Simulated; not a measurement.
Correlation energies from several functionals, in hartree. Species: Cm93+ [He] 2s1; Li [He] 2s1; I2+ [Kr] 4d10 5s2 5p3. All-electron calculation, non-relativistic Kohn-Sham, exchange-only LDA, spin-polarised, spherical densities, point nucleus. Program: a radial shooting solver on a logarithmic mesh with Libxc functionals. Every spin shell is full or empty, so the densities are truly spherical. Functionals are evaluated on that one density, not self-consistently.

PW92: Cm93+ -0.41624; Li -0.14961; I2+ -4.9514
VWN5: Cm93+ -0.41669; Li -0.15028; I2+ -4.9734
PZ: Cm93+ -0.41712; Li -0.14898; I2+ -4.9481
Wigner: Cm93+ -0.12006; Li -0.10394; I2+ -2.6697
Chachiyo: Cm93+ -0.41365; Li -0.14646; I2+ -4.8865
PBE: Cm93+ -0.058666; Li -0.050541; I2+ -2.7595
PBEsol: Cm93+ -0.077969; Li -0.063937; I2+ -3.1231
P86: Cm93+ -0.36622; Li -0.051983; I2+ -3.1304
PW91: Cm93+ -0.10060; Li -0.056606; I2+ -2.9849
AM05: Cm93+ -0.36447; Li -0.13059; I2+ -4.6194
OP (B88): Cm93+ -0.092408; Li -0.061564; I2+ -2.5254
TPSS: Cm93+ -0.057307; Li -0.048734; I2+ -2.7598
revTPSS: Cm93+ -0.059054; Li -0.051793; I2+ -2.7917
SCAN: Cm93+ -0.063693; Li -0.045711; I2+ -2.7580
B95: Cm93+ -0.14687; Li -0.053408; I2+ -3.3817

Timing: 3 timed runs behind this took 0.03 to 0.16 s of wall time each, on one thread (processor not recorded).
